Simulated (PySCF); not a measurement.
19F shieldings along a series

GIAO PBE0/pcSseg-1 on GFN2-xTB geometries (PySCF 2.14, gas phase, non-relativistic):

| SMILES | IAO charge (e) of F | σ(F) (ppm) |
| --- | --- | --- |
| CN1CCC(C=O)=C1F | -0.240 | 298.4 |
| CC(C)C1=C(F)N(C)CC1 | -0.265 | 314.0 |
| CN(C)C1=C(F)N(C)CC1 | -0.271 | 333.3 |
| C/N=C\C1=C(F)N(C)CC1 | -0.246 | 301.2 |
| CCOC1=C(F)N(C)CC1 | -0.270 | 337.1 |
| CSC1=C(F)N(C)CC1 | -0.262 | 317.7 |
| CN1CCC(C[SiH3])=C1F | -0.265 | 312.5 |
| [H]/N=C\C1=C(F)N(C)CC1 | -0.245 | 301.3 |
| COC1=C(F)N(C)CC1 | -0.270 | 336.7 |
| C#CC1=C(F)N(C)CC1 | -0.245 | 292.5 |
| CCCC1=C(F)N(C)CC1 | -0.265 | 314.9 |

Task: Fit σ(F) as a line in the IAO charge of F. How well does it hold?

Result: σ = 7.9 − 1185.8 x, with x in e; correlation -0.90, rms deviation 6.5 ppm, largest 9.7 ppm at `CN1CCC(C[SiH3])=C1F`. A charge says how many electrons sit at the atom, not how easily they circulate, so such a line holds only within like compounds.

Task: A further member, `CN1CCC(N([SiH3])[SiH3])=C1F`, has x = -0.261. What does the line predict, and what does the calculation give?

Result: The line gives 317.4 ppm; the calculation 325.0 ppm, a difference of 7.6 ppm, within the usual scatter of the fit.

Time and hardware: 12 timed runs behind this (PBE0/pcSseg-1 NMR shielding; inputs of 17 to 24 atoms) took 27 to 64 s of wall time each (median 46 s), on one thread of Arm Neoverse V1 or Arm Neoverse V2. The hosts were shared with other jobs, which can slow a run.
